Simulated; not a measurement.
CH5ClN2Si, SMILES `C=N[SiH](N)Cl`, relaxed with RKS PBE-D4/def2-SVP from a rough embedded geometry. The force threshold is 0.03 eV/Å; the program also tests the step.

Total charge 0; spin multiplicity 1.

Start:

```xyz
10

C     1.757   -0.288   -0.368
N     0.601   -0.692   -0.123
Si   -0.486    0.565    0.242
N    -1.936   -0.337    0.488
Cl   -0.809    1.808   -1.365
H     2.559   -1.113   -0.634
H     2.155    0.722   -0.406
H    -0.122    1.328    1.400
H    -1.584   -1.172    1.111
H    -2.136   -0.822   -0.346
```

(1) By how much does the energy fall, and how many steps does the optimiser take? (Best estimate.)

(2) Which bonds change most? (Best estimate.)

(3) Give the relaxed structure. (An estimate is asked.)

Results:

(1) The calculation gave: 0.96 eV, in 12 steps, 1 of them rejected.

(2) Computed: N4–H9 from 1.100 to 1.023 Å; C1–H6 from 1.181 to 1.116 Å; Si3–H8 from 1.434 to 1.494 Å; N2–Si3 from 1.701 to 1.759 Å.

(3) The program gave:
```xyz
10

C     1.933   -0.312   -0.533
N     1.010   -0.421    0.337
Si   -0.474    0.515    0.456
N    -1.911   -0.435    0.362
Cl   -0.578    1.901   -1.119
H     2.823   -0.984   -0.500
H     1.924    0.437   -1.366
H    -0.426    1.215    1.775
H    -2.123   -1.079    1.128
H    -2.178   -0.838   -0.540
```
